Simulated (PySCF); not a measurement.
# Computed properties of Zn(NH2)(SMe) (CH₅NSZn), SMILES C[S][Zn][NH2]

Zn(NH2)(SMe) (CH5NSZn), SMILES [S](C)[Zn][NH2]. Geometry optimised at ωB97X-D3(BJ)/def2-SVP. The structure was generated by enumeration; whether it is a known compound was not checked. Other conformers were not sampled. All values are computed for the isolated molecule unless a solvent is named; none is compared with measurement here.

**Structure.** The optimised structure has Cs symmetry. All 21 harmonic modes at ωB97X-D3(BJ)/def2-SVP (PySCF) are real, so it is a minimum. With heavy atoms numbered as in [Zn:1]([NH2:2])[S:5][CH3:6], the shortest bond between them is Zn1–N2 at 1.809 Å and the longest Zn1–S5 at 2.164 Å.

**Vibrations.** The strongest infrared lines (harmonic, unscaled, degenerate partners summed) lie at 238 cm⁻¹ (170 km/mol, H 82 %, N 16 %), 707 cm⁻¹ (73 km/mol, N 62 %, Zn 25 %, H 12 %), 694 cm⁻¹ (38 km/mol, H 85 %, N 14 %). The softest mode is at 93 cm⁻¹ and the zero-point energy is 40.0 kcal/mol.

**Electronic structure.** M06-2X/def2-TZVP (PySCF) places the frontier levels at -7.80 and -0.01 eV, a gap of 7.79 eV, and gives a dipole moment of 2.22 D and a mean polarisability of 62.8 bohr³. PBE/def2-TZVP (PySCF) at the same geometry gives -5.47 and -1.36 eV, so its gap is 3.68 eV narrower. An orbital gap is neither the optical nor the fundamental gap.

**Excitations.** TDA-M06-2X/def2-SVPD (PySCF) has S1 at 4.84 eV (256 nm, f = 0.017, weak); the most intense of the 10 singlets computed lies at 6.73 eV (f = 0.31). T1 (TDA) is at 4.64 eV, 0.20 eV under S1. TDA-PBE/def2-SVPD (PySCF) puts S1 at 4.20 eV. No vertical singlet excitation falls in the visible range (under 3.1 eV).

**NMR.** GIAO shifts at B3LYP/pcSseg-1 (PySCF) (non-relativistic, atoms alike by connectivity averaged): ¹³C at 13.9 ppm against TMS; ¹H from 0.0 to 2.3 ppm against TMS.
